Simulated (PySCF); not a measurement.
Electron correlation in Ga (gallium, neutral)

[Ar] 3d10 4s2 4p1, 2P determinant. All numbers are calculated (PySCF 2.14, the non-relativistic Hamiltonian (point nucleus), in def2-QZVPPD (12s7p5d4f1g, 95 functions)). Frozen: [Ne]; 21 electrons correlated.

```csv
level,correlation energy (mhartree)
CCSD,-633.56
(T),-14.83
CCSD(T),-648.39
```

Diagnostics: T1 = 0.013, D1 = 0.0513, largest double amplitude 0.065.

**Question.** Is a single reference adequate?

**Answer.** Yes, within this model without spin-orbit coupling: T1 lies below 0.03 and no double amplitude reaches 0.07.

This basis was not built for core-valence correlation, so the inner-shell part is incomplete.
